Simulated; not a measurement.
Reactions of `BC(=C)[SiH2][SiH3]`.

Gas-phase electronic energies from the program, PBE0-D4/def2-TZVP geometries. CBS: MP2 limit from def2 TZ/QZ plus the TZ coupled-cluster correction, frozen cores. This one scheme is used for every species. DFT in def2-TZVPP. For As, Ge outer-core shells are correlated without core-valence functions, which leaves a few kJ/mol of doubt a bond. Scalar relativity is left out up to krypton. Each species was taken in one conformer, which may not be the lowest.

```
                                                                         reaction  CCSD(T)/CBS(def2) (kJ/mol)
`BC(=C)[SiH2][SiH3]` + `O[SiH](O)[SiH3]` → `BO[SiH](O)[SiH3]` + `C=C[SiH2][SiH3]`                        -113
                        `BC(=C)[SiH2][SiH3]` + `CBC` → `BCBC` + `C=C[SiH2][SiH3]`                           ?
                           `BC(=C)[SiH2][SiH3]` + HCl → `[SiH3][SiH2]Cl` + `BC=C`                         -92
          `BC(=C)[SiH2][SiH3]` + `[OH][GeH3]` → `[OH][GeH2][SiH2][SiH3]` + `BC=C`                         -22
                      `BC(=C)[SiH2][SiH3]` + `BNC` → `BN(C)[SiH2][SiH3]` + `BC=C`                         -36
                              `BC(=C)[SiH2][SiH3]` + H₂ → `C=C[SiH2][SiH3]` + BH₃                          11
        `BC(=C)[SiH2][SiH3]` + `BN[SiH2]Cl` → `BN([SiH2][SiH3])[SiH2]Cl` + `BC=C`                         -41
        `BC(=C)[SiH2][SiH3]` + `C1N[SiH2]1` → `BC(=C)N1C[SiH2]1` + `[SiH3][SiH3]`                           ?
                  `BC(=C)[SiH2][SiH3]` + `[AsH3]` → `B[AsH2]` + `C=C[SiH2][SiH3]`                           ?
                         `BC(=C)[SiH2][SiH3]` + HCl → `C=C(Cl)[SiH2][SiH3]` + BH₃                          81
```

Problem. Fill in the missing values. (Best estimate.)

Solution. The program gave: `BC(=C)[SiH2][SiH3]` + `CBC` → `BCBC` + `C=C[SiH2][SiH3]`: +6.3 kJ/mol; `BC(=C)[SiH2][SiH3]` + `C1N[SiH2]1` → `BC(=C)N1C[SiH2]1` + `[SiH3][SiH3]`: +27.9 kJ/mol; `BC(=C)[SiH2][SiH3]` + `[AsH3]` → `B[AsH2]` + `C=C[SiH2][SiH3]`: -0.4 kJ/mol.

Largest T1 diagnostic: 0.014, for `B[AsH2]`.

Wall-clock times of runs on species here (2 to 15 atoms): PBE0-D4/def2-TZVPP single point (23 runs), 0.05 to 6.5 s each on 2 to 4 threads, plus one NVIDIA H100 GPU for one of the runs; PBE0-D4/def2-TZVP vibrational analysis (18 runs), 0.15 s to 4.5 min each on 2 to 4 threads, plus one NVIDIA H100 GPU for one of the runs. They ran on various AMD EPYC, Arm Neoverse and Intel Xeon processors (where recorded). Some hosts and some GPUs were shared, so the times are rough. The program was a development build.
